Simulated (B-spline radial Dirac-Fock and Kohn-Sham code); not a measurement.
# How the binding energies of No⁸⁵⁺ add up

System: nobelium as No⁸⁵⁺ in the configuration [Ne] 3s2 3p5; nuclear rms radius 5.8989 fm (A = 259).

Calculated with a B-spline atomic structure program, using Dirac-Fock ΔSCF + Breit + QED. The model has no electron correlation. Energies are counted from the vacuum level. Subshells whose hole state is unreliable or did not converge are left out.

All terms are in eV, carry their sign (relaxation lowers the binding energy) and add up to the binding energy; ⟨r⟩ is the mean radius of the orbital in the initial state.

| subshell | −ε (Koopmans) | relaxation | Breit | QED | binding energy | ⟨r⟩ (bohr) |
| --- | --- | --- | --- | --- | --- | --- |
| K (1s) | 158671.2 | -44.51 | -690.39 | -373.10 | 157563.2 | 0.012 |
| L1 (2s) | 37453.3 | -9.35 | -89.50 | -67.75 | 37286.7 | 0.047 |
| L2 (2p1/2) | 36564.4 | -13.28 | -146.07 | -9.79 | 36395.3 | 0.038 |
| M1 (3s) | 14756.8 | -1.12 | -22.16 | -17.84 | 14715.7 | 0.119 |
| M2,3 (3p) | 13223.5 | -1.15 | -22.95 | -3.56 | 13195.8 | 0.127 |

For the deepest level, K (1s), the Breit terms make up -0.438 % of the binding energy, QED -0.237 % and orbital relaxation -0.028 %.

Going to the tabulated ground configuration of the next ion removes an electron from M2,3 (3p), computed at 13195.8 eV. NIST lists 12600 ± 220 eV as the ionisation energy of this species (theoretical), -595.84 eV from the computed value. Where a p, d or f shell is open in either ion the computed value averages over both j values and all terms, while the table refers to the lowest levels; that difference holds spin-orbit splitting (largest in heavy or highly charged ions), term energies where several electrons share open shells, and correlation, and it can reach 10 % or more.
